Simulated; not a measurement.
Re2.25+, configuration [Xe] 4f14 6s(up 0.5, down 0.5) 5d(up 3.75, down 0) (fractional occupations, a model configuration). Calculated with a radial shooting solver on a logarithmic mesh with Libxc functionals: scalar-relativistic Kohn-Sham, PBE, spin-polarised, spherical densities, finite nucleus; Fermi nuclear charge, rms radius 5.3698 fm.

X-ray form factor f0, the Fourier transform of the density (f0(0) = 72.75):

sin(theta)/lambda (1/angstrom)  f0 (electrons)
0.05                                    71.964
0.1                                     69.810
0.15                                    66.762
0.2                                     63.299
0.25                                    59.749
0.3                                     56.286
0.4                                     49.901
0.5                                     44.358
0.6                                     39.605
0.8                                     31.945
1                                       26.131
1.25                                    20.990
1.5                                     17.712
2                                       13.992

Run time: the run behind this took 0.4 s of wall time on one thread (processor not recorded).
